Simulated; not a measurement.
Stretching the Sn1–O2 bond in SnO (multiplicity 1 held). Energies count from the point at 1.832 Å.


```csv
level,energy at R = 7.327 Å (kcal/mol),cost
R-HF/def2-TZVPP,152.91,-
R-PBE/def2-TZVPP,180.63,×1
U-PBE/def2-TZVPP,137.21,-
R-r2SCAN/def2-TZVPP,199.49,×2
U-B3LYP/def2-TZVPP,127.63,-
U-wB97X-V/def2-TZVPP,128.46,-
R-MP2/def2-TZVPP,233.39,-
U-MP2/def2-TZVPP,101.01,-
R-SCS-MP2/def2-TZVPP,219.05,-
R-CCSDT(Q)/def2-TZVPP,190.88,×300
"CASSCF(10,8)/def2-TZVPP",125.47,-
"SC-NEVPT2 on CASSCF(10,8)/def2-TZVPP",123.62,-
"FIC-NEVPT4(SD) on CASSCF(10,8)/def2-TZVPP",122.63,-
"FIC-MRCISD+Q on CASSCF(10,8)/def2-TZVPP",124.05,-
```

The rows run from 101.01 (U-MP2/def2-TZVPP) to 233.39 kcal/mol (R-MP2/def2-TZVPP). The 3 U-functionals in def2-TZVPP without D3 or D4 span 9.58, from U-B3LYP to U-PBE. R-CCSDT(Q) ends too high, at 190.88 kcal/mol against 122.63 to 125.47 from the active-space levels: with the bond broken, coupled cluster on a closed-shell reference fails, as do the other restricted levels, and their values are not the bond's true energy.

Restricted levels (R-, RO-) in cc, def2 and unpolarised 6-31G sets keep to the state of the molecule at rest. Unrestricted levels (U-) break spin symmetry where that is lower. Active spaces are followed from rest. Levels need not reach the same state.

Frozen-core correlation. Filled d and f shells under p-block atoms count as core.

Doubts at one or more of the structures used: a restricted determinant that unrestricted orbitals would lower (R-HF/def2-TZVPP, R-PBE/def2-TZVPP, R-r2SCAN/def2-TZVPP, R-MP2/def2-TZVPP, R-SCS-MP2/def2-TZVPP, R-CCSDT(Q)/def2-TZVPP); a spin-contaminated determinant (U-PBE/def2-TZVPP, U-B3LYP/def2-TZVPP, U-wB97X-V/def2-TZVPP, U-MP2/def2-TZVPP).

Codes used: unnamed code (Gaussian basis) for Hartree–Fock, density functionals and correlated methods.  In def2 rows elements past Kr take small-core potentials, without spin–orbit coupling.

Costs are rough ratios of core time to R-PBE/def2-TZVPP (about 1.8 s over the structures, on one shared machine); a dash marks a level with no comparable run of its own.

The program is a code for electronic structure.
